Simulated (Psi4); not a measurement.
Intended: CH$_{2}$N, charge +1, singlet, geometry from GFN2-xTB, MP2/6-311G** run with Psi4.

The Psi4 input:
```
memory 2 GB

molecule {
1 1
C    -0.00000000   -0.00000000   -0.60033760
N     0.00000000    0.00000000    0.53266898
H    -0.00000000   -0.00000000   -1.67489223
H     0.00000000    0.00000000    1.54823496
}

set {
  basis 6-311g**
  scf_type ri
}

energy('mp2')
print_variables()
```

What the program printed (banner, timings and long lists left out):

```
Traceback (most recent call last):
  File "psi4", line 375, in <module>
  File "<string>", line 24, in <module>

RuntimeError:
Fatal Error: RI is not a valid choice
The most recent 5 function calls were:

psi::PsiException::PsiException(std::__cxx11::basic_string<char, std::char_traits<char>, std::allocator<char> >, char const*, int)
psi::Data::assign(std::__cxx11::basic_string<char, std::char_traits<char>, std::allocator<char> >)
psi::Options::set_global_str(std::__cxx11::basic_string<char, std::char_traits<char>, std::allocator<char> > const&, std::__cxx11::basic_string<char, std::char_traits<char>, std::allocator<char> > const&)

Printing out the relevant lines from the Psithon --> Python processed input file:
    H    -0.00000000   -0.00000000   -1.67489223
    H     0.00000000    0.00000000    1.54823496
    """)
    core.IO.set_default_namespace("")
    core.set_global_option("BASIS", "6-311g**")
--> core.set_global_option("SCF_TYPE", "ri")
    energy('mp2')
    print_variables()

!----------------------------------------------------------------------------------!
!                                                                                  !
! Fatal Error: RI is not a valid choice                                            !
! The most recent 5 function calls were:                                           !
! psi::PsiException::PsiException(std::__cxx11::basic_string<char,                 !
!     std::char_traits<char>, std::allocator<char> >, char const*, int)            !
! psi::Data::assign(std::__cxx11::basic_string<char, std::char_traits<char>,       !
!     std::allocator<char> >)                                                      !
! psi::Options::set_global_str(std::__cxx11::basic_string<char,                    !
!     std::char_traits<char>, std::allocator<char> > const&,                       !
!     std::__cxx11::basic_string<char, std::char_traits<char>,                     !
!     std::allocator<char> > const&)                                               !
!                                                                                  !
!----------------------------------------------------------------------------------!
```

### Question
Diagnose this run.

### Answer
scf_type has a value that isn't offered. The program stops before any SCF cycle: `Fatal Error: RI is not a valid choice`. Mend: df, pk, direct or cd, or the default.
```diff
   basis 6-311g**
-  scf_type ri
 }
```
The mended run converges to -93.51728 Eh.
